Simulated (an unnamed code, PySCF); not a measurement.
Ways to break one bond of CCNCC:

A. CCNCC [N-ethylethanamine] → C[CH]NCC + H atom
B. CCNCC → [CH2]C + CC[NH]
C. CCNCC -> CC[N]CC + H atom
D. CCNCC [N-ethylethanamine] -> [CH3] (CH3) + [CH2]NCC
E. CCNCC [N-ethylethanamine] -> [CH2]CNCC + H atom

Quantity: bond dissociation energy (enthalpy at 298 K, with B3LYP-D3(BJ) rigid-rotor harmonic-oscillator terms), kcal/mol. Structures are relaxed separately at B3LYP-D3(BJ)/def2-TZVP in the unnamed code, one conformer each, not searched for the lowest. Frequencies are from the unnamed code or PySCF. Cores are frozen in the correlated levels unless marked. UHF or UKS for open shells. Spin-orbit coupling is left out. Non-relativistic. Basis-set limits of correlation are two-point, X^-3; Hartree-Fock from the larger set. [CCSD(T)-MP2]/basis is that difference in the basis named.

|  | PBE0/def2-SVP (unnamed code) | CAM-B3LYP-D4/def2-TZVPD (unnamed code + dftd4) | B2GP-PLYP/def2-TZVPD (unnamed code) | RI-MP2/CBS(cc-pVTZ,cc-pVQZ)+[CCSD(T)-MP2]/cc-pVTZ (unnamed code) |
|---|---|---|---|---|
| A | 85.9 | 88.3 | 88.4 | … |
| B | 80.4 | 77.8 | 78.6 | … |
| C | 88.1 | 90.0 | 89.9 | … |
| D | 80.0 | 76.9 | 77.9 | … |
| E | 97.7 | 99.7 | 99.1 | … |

Problem. Complete the blanks.

Solution. 
- A, RI-MP2/CBS(cc-pVTZ,cc-pVQZ)+[CCSD(T)-MP2]/cc-pVTZ (unnamed code): 92.5
- B, RI-MP2/CBS(cc-pVTZ,cc-pVQZ)+[CCSD(T)-MP2]/cc-pVTZ (unnamed code): 83.0
- C, RI-MP2/CBS(cc-pVTZ,cc-pVQZ)+[CCSD(T)-MP2]/cc-pVTZ (unnamed code): 94.1
- D, RI-MP2/CBS(cc-pVTZ,cc-pVQZ)+[CCSD(T)-MP2]/cc-pVTZ (unnamed code): 82.3
- E, RI-MP2/CBS(cc-pVTZ,cc-pVQZ)+[CCSD(T)-MP2]/cc-pVTZ (unnamed code): 102.3
